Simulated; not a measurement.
# Molecular dynamics of AlFH2Se

The input (input.yaml):

```yaml
crystal:
  periodic: [false, false, false]
  atoms:
    - { symbol: F, position_ang: [-1.169109, -0.660167, 1.732081] }
    - { symbol: Al, position_ang: [-0.327375, -0.470111, 0.309019] }
    - { symbol: Se, position_ang: [0.616455, 1.597502, -0.049865] }
    - { symbol: H, position_ang: [-0.224273, -1.682584, -0.689338] }
    - { symbol: H, position_ang: [1.154202, 1.14176, -1.343298] }
basis:
  gaussian: { orbitals: def2-SVP }
hamiltonian:
  xc: pbe0
  dispersion: d4
md:
  timestep: 0.5
  n_steps: 100
  ensemble: nve_milne
  temperature: 500.0
  initial_velocities: maxwell_boltzmann
  seed: 657222
scf:
  lower_state_search: "off"
```

Run as:

```bash
$ dft run input.yaml --threads 1 --pin off --max-ram 2048MiB --backend cpu --events-out ev --progress --plain --runs-dir out
```

It starts from a relaxed structure.

Output, in part (step lines, the closing report, with atoms numbered from 0):

```
md step     0: t =     0.00 fs  T =   500.0 K  F+E_penalty+E_count = -74673.31979002 eV  E_kin = 0.193890 eV  conserved = -74673.12590002 eV  (13 SCF iters)
md step     1: t =     0.50 fs  T =   497.9 K  F+E_penalty+E_count = -74673.31898986 eV  E_kin = 0.193092 eV  conserved = -74673.12589810 eV  (20 SCF iters)
md step     2: t =     1.00 fs  T =   492.2 K  F+E_penalty+E_count = -74673.31675626 eV  E_kin = 0.190857 eV  conserved = -74673.12589890 eV  (20 SCF iters)
md step     3: t =     1.50 fs  T =   483.1 K  F+E_penalty+E_count = -74673.31322503 eV  E_kin = 0.187325 eV  conserved = -74673.12590042 eV  (20 SCF iters)
md step     4: t =     2.00 fs  T =   471.2 K  F+E_penalty+E_count = -74673.30860637 eV  E_kin = 0.182707 eV  conserved = -74673.12589946 eV  (20 SCF iters)
md step     5: t =     2.50 fs  T =   457.1 K  F+E_penalty+E_count = -74673.30315101 eV  E_kin = 0.177252 eV  conserved = -74673.12589932 eV  (20 SCF iters)
md step     6: t =     3.00 fs  T =   441.5 K  F+E_penalty+E_count = -74673.29711469 eV  E_kin = 0.171214 eV  conserved = -74673.12590032 eV  (20 SCF iters)
md step     7: t =     3.50 fs  T =   425.0 K  F+E_penalty+E_count = -74673.29072458 eV  E_kin = 0.164825 eV  conserved = -74673.12589993 eV  (20 SCF iters)
[... lines left out ...]
Total energy: -74673.24453121 eV, -2744.1911211791 hartree
Atom 0 at    -1.159135    -0.613462     1.714375 Å, force    -0.210389    -0.220163     0.187712 eV/Å
Atom 1 at    -0.319481    -0.474906     0.294206 Å, force     0.278061     0.182034     0.200626 eV/Å
Atom 2 at     0.614882     1.587986    -0.039612 Å, force    -0.085247    -0.054246    -0.532723 eV/Å
Atom 3 at    -0.030862    -1.690627    -0.644587 Å, force    -0.158749    -0.146300    -0.111199 eV/Å
Atom 4 at     0.684726     1.143366    -1.461124 Å, force     0.176324     0.238675     0.255584 eV/Å
Dipole moment:     0.063757    -0.104363    -0.362088 e Å
```

The steps, from the saved trajectory:

```tsv
time (fs)	T (K)	potential energy less start (eV)	conserved less start (meV/atom)
0.0	500	0.000	0.00
1.5	483	0.007	0.00
3.0	442	0.023	0.00
4.5	391	0.042	0.00
6.0	340	0.062	0.00
7.5	290	0.081	0.00
9.0	239	0.101	0.00
10.5	189	0.121	0.00
12.0	144	0.138	0.00
13.5	115	0.149	0.00
15.0	112	0.150	0.00
16.5	133	0.142	0.00
18.0	165	0.130	0.00
19.5	192	0.120	0.00
21.0	212	0.112	0.00
22.5	235	0.103	0.00
24.0	267	0.090	0.00
25.5	299	0.078	0.00
27.0	313	0.073	0.00
28.5	301	0.077	0.00
30.0	273	0.088	0.00
31.5	247	0.098	0.00
33.0	222	0.108	0.00
34.5	191	0.120	0.00
36.0	155	0.134	0.00
37.5	125	0.145	0.00
39.0	114	0.150	0.00
40.5	121	0.147	0.00
42.0	139	0.140	0.00
43.5	162	0.131	0.00
45.0	190	0.120	0.00
46.5	222	0.108	0.00
48.0	258	0.094	0.00
49.5	295	0.080	0.00
```

All steps were run. The conserved energy stayed within 0.0004 meV per atom of its start (net change 0.0002 meV per atom), so the integration is sound. A run of 0.05 ps of so small a system gives no equilibrium averages.

The same pairs are bonded in the first frame and the last. Pairs count as bonded within 1.25 times the sum of covalent radii (0.12 Å more for H–H).

Last frame:

```xyz
5
Properties=species:S:1:pos:R:3
F -1.159 -0.614 1.714
Al -0.320 -0.475 0.294
Se 0.615 1.588 -0.040
H -0.031 -1.691 -0.645
H 0.685 1.143 -1.461
```

Time of the run: 4.4 min on 1 thread of Arm Neoverse N1, on a shared host, peak memory 0.13 GiB.
